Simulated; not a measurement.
Program: an electronic-structure code.

Input file:

```yaml
crystal:
  periodic: [false, false, false]
  atoms:
    - { symbol: Sn, position_ang: [-0.230679, -0.200887, 0.356308] }
    - { symbol: C, position_ang: [-0.312133, -0.03542, 2.641922] }
    - { symbol: H, position_ang: [-1.3097, 0.4443, 2.792504] }
    - { symbol: H, position_ang: [-0.279897, -1.115107, 3.088702] }
    - { symbol: H, position_ang: [0.512396, 0.717771, 2.874751] }
    - { symbol: O, position_ang: [1.280101, 0.267518, -0.844327] }
    - { symbol: H, position_ang: [1.25553, -0.428316, -1.540136] }
    - { symbol: O, position_ang: [-1.883444, 1.041074, -0.009657] }
    - { symbol: H, position_ang: [-2.126202, 0.797136, -0.921757] }
    - { symbol: O, position_ang: [-0.853979, -2.165444, -0.118503] }
    - { symbol: H, position_ang: [-1.681941, -2.383319, 0.373575] }
basis:
  gaussian: { orbitals: def2-SVP }
hamiltonian:
  xc: pbe
md:
  timestep: 0.5
  n_steps: 25
  ensemble: nve
  temperature: 400.0
  initial_velocities: maxwell_boltzmann
  seed: 516046
  friction: 0.01
```

Run as:

```bash
$ dft run input.yaml --threads 4 --pin off --max-ram 5120MiB --backend cpu --events-out ev --progress --plain --runs-dir out
```

Task: What happens when this is run?

Result: The program refused the input.

```
Error: invalid value for `md.friction`: only applies to ensemble: nvt_langevin or npt_langevin — drop it or switch ensemble
```

Run time: the PBE/def2-SVP dynamics run behind this (11 atoms in its input) lasted 0.02 s of wall time on 4 threads of Arm Neoverse V2. The host was shared, and the program was a development build.
